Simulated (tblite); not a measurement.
Species: C7H13FN2.
Bonds: C1–N2, N2–C3, N2–C4, C4–C5 (double), C5–F6, C5–N7, N7–C8, N7–C9, C9–C10, C4–C10. Hydrogens: H11, H12, H13 on C1; H14, H15, H16 on C3; H17, H18, H19 on C8; H20, H21 on C9; H22, H23 on C10.

Computed with GFN2-xTB (tblite), gas phase: L-BFGS steps from a force-field or distance-geometry start until the largest atomic force falls under 0.01 eV/Å.

Geometry at step 40:
```
atom  x, y, z in Å
C1     -2.5006   -0.8573    0.7053
N2     -1.8172   -0.1400   -0.3659
C3     -2.2702    1.2331   -0.5106
C4     -0.4016   -0.1736   -0.2981
C5      0.4336    0.3210    0.6229
F6      0.1156    0.8877    1.8021
N7      1.7703    0.3371    0.2666
C8      2.8456    0.1853    1.2218
C9      1.8783   -0.3818   -0.9998
C10     0.4346   -0.6438   -1.4686
H11    -2.7267   -1.8792    0.3841
H12    -1.9067   -0.9032    1.6216
H13    -3.4393   -0.3554    0.9334
H14    -1.9329    1.8751    0.3144
H15    -1.8735    1.6352   -1.4437
H16    -3.3570    1.2457   -0.5416
H17     2.4616    0.2650    2.2394
H18     3.5769    0.9880    1.0791
H19     3.3564   -0.7810    1.0874
H20     2.4420   -1.3137   -0.8439
H21     2.4409    0.2190   -1.7282
H22     0.2495   -1.6932   -1.7156
H23     0.2155   -0.0430   -2.3520
```

**Question.** Give the atomic forces at this geometry.

**Answer.** 
| atom | Fx (eV/Å) | Fy (eV/Å) | Fz (eV/Å) |
| --- | --- | --- | --- |
| C1 | 0.060 | -0.010 | 0.022 |
| N2 | -0.017 | 0.001 | -0.013 |
| C3 | 0.010 | 0.060 | 0.041 |
| C4 | 0.098 | -0.116 | 0.056 |
| C5 | 0.079 | 0.070 | -0.032 |
| F6 | 0.005 | -0.110 | -0.016 |
| N7 | 0.054 | -0.125 | -0.069 |
| C8 | -0.023 | 0.078 | -0.020 |
| C9 | 0.132 | -0.025 | -0.028 |
| C10 | 0.090 | 0.044 | -0.061 |
| H11 | 0.110 | 0.075 | -0.017 |
| H12 | -0.013 | 0.001 | 0.079 |
| H13 | -0.009 | -0.080 | 0.008 |
| H14 | -0.054 | 0.064 | 0.017 |
| H15 | -0.052 | -0.008 | 0.019 |
| H16 | -0.033 | 0.053 | -0.118 |
| H17 | -0.015 | -0.064 | -0.070 |
| H18 | 0.001 | -0.084 | -0.046 |
| H19 | -0.136 | 0.154 | 0.133 |
| H20 | -0.102 | -0.013 | -0.039 |
| H21 | -0.070 | -0.019 | 0.161 |
| H22 | -0.007 | 0.112 | 0.042 |
| H23 | -0.108 | -0.059 | -0.050 |

The largest, 0.24 eV/Å, acts on H19; the rms over all components is 0.070 eV/Å. The forces sum to zero within rounding, as they must for an isolated molecule in no field.

**Question.** Give the force on H19 in Eh/bohr and in nN.

**Answer.** 0.245 eV/Å ÷ 51.422 = 0.00476 Eh/bohr, and 0.245 eV/Å × 1.602 = 0.39 nN.

**Question.** How far is this geometry from the end of the optimisation?

**Answer.** 0.308 eV above it, and 0.930 Å rms away after alignment. The bonds farthest from their final lengths, with half the difference of the two atoms' forces along the bond (positive lengthens):

```json
{"bond": "N2–C4", "now (Å)": "1.418", "final (Å)": "1.395", "force along bond (eV/Å)": "+0.06"}
{"bond": "C5–N7", "now (Å)": "1.383", "final (Å)": "1.405", "force along bond (eV/Å)": "-0.01"}
{"bond": "C1–N2", "now (Å)": "1.459", "final (Å)": "1.446", "force along bond (eV/Å)": "0.00"}
{"bond": "C1–H11", "now (Å)": "1.095", "final (Å)": "1.088", "force along bond (eV/Å)": "-0.04"}
{"bond": "C9–H21", "now (Å)": "1.099", "final (Å)": "1.092", "force along bond (eV/Å)": "-0.11"}
{"bond": "C8–H18", "now (Å)": "1.095", "final (Å)": "1.090", "force along bond (eV/Å)": "-0.05"}
```

The angle farthest from its final value is C3–N2–C4, 109.8° against 116.1°.

Of the 3 listed bonds off by 0.010 Å or more, this force points towards the final length in 0.

What follows is the cost of the whole relaxation. Time: 1.3 s of wall time. Hardware: one thread of an Arm Neoverse V2, shared host with 192 logical CPUs at a one-minute load of 28.
